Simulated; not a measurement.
B3LYP has the VWN-RPA correlation part, as in Gaussian. 

PSi28H36 (central Si replaced) (charge 0, multiplicity 2)

The numbers are results of B3LYP-D3(BJ)/def2-SVP // PBE-D3(BJ)/def2-SVP, not measurements.

```yaml
highest_occupied_spin_orbital: -4.00 eV
dipole_moment: 0.58 D
total_energy: -8467.2915 Ha
cost: roughly 23 core-minutes
```

Bonded distances (Å): P1–Si2 2.387, P1–Si3 2.393, P1–Si4 2.297, P1–Si5 2.296, Si2–Si6 2.358, Si2–Si8 2.358, Si2–Si11 2.352, Si3–Si7 2.359, Si3–Si9 2.359, Si3–Si12 2.352, Si4–Si10 2.359, Si4–Si14 2.362, Si4–Si15 2.362, Si5–Si13 2.359, Si5–Si16 2.362, Si5–Si17 2.362, Si6–Si18 2.366, Si6–Si20 2.355, Si6–H30 1.512, Si7–Si18 2.366, Si7–Si21 2.356, Si7–H31 1.512, Si8–Si19 2.366, Si8–Si22 2.355, Si8–H32 1.512, Si9–Si19 2.366, Si9–Si23 2.356, Si9–H33 1.512, Si10–Si20 2.355, Si10–Si21 2.356, Si10–H34 1.512, Si11–Si24 2.355, Si11–Si25 2.355, Si11–H35 1.515, Si12–Si26 2.355, Si12–Si27 2.355, Si12–H36 1.516, Si13–Si22 2.355, Si13–Si23 2.355, Si13–H37 1.512, Si14–Si24 2.365, Si14–Si28 2.354, Si14–H38 1.514, Si15–Si26 2.365, Si15–Si29 2.354, Si15–H39 1.514, Si16–Si25 2.365, Si16–Si28 2.354, Si16–H40 1.513, Si17–Si27 2.364, Si17–Si29 2.354, Si17–H41 1.514, Si18–H42 1.513, Si18–H43 1.503, Si19–H44 1.503, Si19–H45 1.513, Si20–H46 1.510, Si20–H47 1.504, Si21–H48 1.510, Si21–H49 1.504, Si22–H50 1.510, Si22–H51 1.504, Si23–H52 1.510, Si23–H53 1.504, Si24–H54 1.504, Si24–H55 1.511, Si25–H56 1.504, Si25–H57 1.511, Si26–H58 1.504, Si26–H59 1.511, Si27–H60 1.504, Si27–H61 1.511, Si28–H62 1.510, Si28–H63 1.503, Si29–H64 1.503, Si29–H65 1.510. Bond angles (°): Si2–P1–Si3 128.3, Si2–P1–Si4 105.5, Si2–P1–Si5 105.5, Si3–P1–Si4 105.3, Si3–P1–Si5 105.1, Si4–P1–Si5 105.2, P1–Si2–Si6 101.5, P1–Si2–Si8 101.4, P1–Si2–Si11 121.2, Si6–Si2–Si8 106.2, Si6–Si2–Si11 112.5, Si8–Si2–Si11 112.5, P1–Si3–Si7 101.2, P1–Si3–Si9 101.4, P1–Si3–Si12 121.8, Si7–Si3–Si9 106.2, Si7–Si3–Si12 112.3, Si9–Si3–Si12 112.3, P1–Si4–Si10 109.7, P1–Si4–Si14 111.4, P1–Si4–Si15 111.4, Si10–Si4–Si14 107.2, Si10–Si4–Si15 107.2, Si14–Si4–Si15 109.7, P1–Si5–Si13 109.8, P1–Si5–Si16 111.5, P1–Si5–Si17 111.4, Si13–Si5–Si16 107.1, Si13–Si5–Si17 107.2, Si16–Si5–Si17 109.6, Si2–Si6–Si18 114.9, Si2–Si6–Si20 113.5, Si2–Si6–H30 108.7, Si18–Si6–Si20 101.2, Si18–Si6–H30 108.1, Si20–Si6–H30 110.2, Si3–Si7–Si18 115.1, Si3–Si7–Si21 113.7, Si3–Si7–H31 108.8, Si18–Si7–Si21 100.8, Si18–Si7–H31 108.0, Si21–Si7–H31 110.1, Si2–Si8–Si19 115.1, Si2–Si8–Si22 113.4, Si2–Si8–H32 108.6, Si19–Si8–Si22 101.1, Si19–Si8–H32 108.1, Si22–Si8–H32 110.2, Si3–Si9–Si19 115.2, Si3–Si9–Si23 113.6, Si3–Si9–H33 108.7, Si19–Si9–Si23 100.9, Si19–Si9–H33 108.1, Si23–Si9–H33 110.1, Si4–Si10–Si20 111.4, Si4–Si10–Si21 111.2, Si4–Si10–H34 104.8, Si20–Si10–Si21 107.2, Si20–Si10–H34 111.1, Si21–Si10–H34 111.1, Si2–Si11–Si24 107.3, Si2–Si11–Si25 107.4, Si2–Si11–H35 116.2, Si24–Si11–Si25 104.2, Si24–Si11–H35 110.4, Si25–Si11–H35 110.5, Si3–Si12–Si26 107.0, Si3–Si12–Si27 107.1, Si3–Si12–H36 116.5, Si26–Si12–Si27 104.4, Si26–Si12–H36 110.6, Si27–Si12–H36 110.6, Si5–Si13–Si22 111.3, Si5–Si13–Si23 111.4, Si5–Si13–H37 104.8, Si22–Si13–Si23 107.3, Si22–Si13–H37 111.1, Si23–Si13–H37 111.1, Si4–Si14–Si24 117.3, Si4–Si14–Si28 112.7, Si4–Si14–H38 104.6, Si24–Si14–Si28 102.5, Si24–Si14–H38 109.2, Si28–Si14–H38 110.6, Si4–Si15–Si26 117.7, Si4–Si15–Si29 112.2, Si4–Si15–H39 104.5, Si26–Si15–Si29 102.6, Si26–Si15–H39 109.2, Si29–Si15–H39 110.5, Si5–Si16–Si25 117.4, Si5–Si16–Si28 112.6, Si5–Si16–H40 104.7, Si25–Si16–Si28 102.4, Si25–Si16–H40 109.2, Si28–Si16–H40 110.6, Si5–Si17–Si27 117.6, Si5–Si17–Si29 112.4, Si5–Si17–H41 104.5, Si27–Si17–Si29 102.6, Si27–Si17–H41 109.2, Si29–Si17–H41 110.5, Si6–Si18–Si7 114.2, Si6–Si18–H42 104.9, Si6–Si18–H43 112.5, Si7–Si18–H42 105.0, Si7–Si18–H43 112.4, H42–Si18–H43 107.1, Si8–Si19–Si9 114.1, Si8–Si19–H44 112.4, Si8–Si19–H45 105.0, Si9–Si19–H44 112.6, Si9–Si19–H45 104.9, H44–Si19–H45 107.1, Si6–Si20–Si10 106.2, Si6–Si20–H46 108.5, Si6–Si20–H47 113.7, Si10–Si20–H46 108.4, Si10–Si20–H47 111.5, H46–Si20–H47 108.3, Si7–Si21–Si10 106.4, Si7–Si21–H48 108.5, Si7–Si21–H49 113.7, Si10–Si21–H48 108.4, Si10–Si21–H49 111.5, H48–Si21–H49 108.3, Si8–Si22–Si13 106.3, Si8–Si22–H50 108.6, Si8–Si22–H51 113.6, Si13–Si22–H50 108.4, Si13–Si22–H51 111.5, H50–Si22–H51 108.3, Si9–Si23–Si13 106.2, Si9–Si23–H52 108.5, Si9–Si23–H53 113.8, Si13–Si23–H52 108.4, Si13–Si23–H53 111.5, H52–Si23–H53 108.3, Si11–Si24–Si14 108.8, Si11–Si24–H54 112.4, Si11–Si24–H55 108.9, Si14–Si24–H54 112.7, Si14–Si24–H55 106.0, H54–Si24–H55 107.9, Si11–Si25–Si16 108.8, Si11–Si25–H56 112.5, Si11–Si25–H57 108.8, Si16–Si25–H56 112.7, Si16–Si25–H57 105.9, H56–Si25–H57 107.9, Si12–Si26–Si15 108.8, Si12–Si26–H58 112.3, Si12–Si26–H59 109.1, Si15–Si26–H58 112.6, Si15–Si26–H59 106.0, H58–Si26–H59 107.8, Si12–Si27–Si17 108.8, Si12–Si27–H60 112.3, Si12–Si27–H61 109.1, Si17–Si27–H60 112.6, Si17–Si27–H61 106.0, H60–Si27–H61 107.9, Si14–Si28–Si16 105.3, Si14–Si28–H62 107.9, Si14–Si28–H63 113.6, Si16–Si28–H62 108.0, Si16–Si28–H63 113.5, H62–Si28–H63 108.3, Si15–Si29–Si17 105.4, Si15–Si29–H64 113.2, Si15–Si29–H65 108.2, Si17–Si29–H64 113.4, Si17–Si29–H65 108.1, H64–Si29–H65 108.3.
Charge 0, spin multiplicity 2.
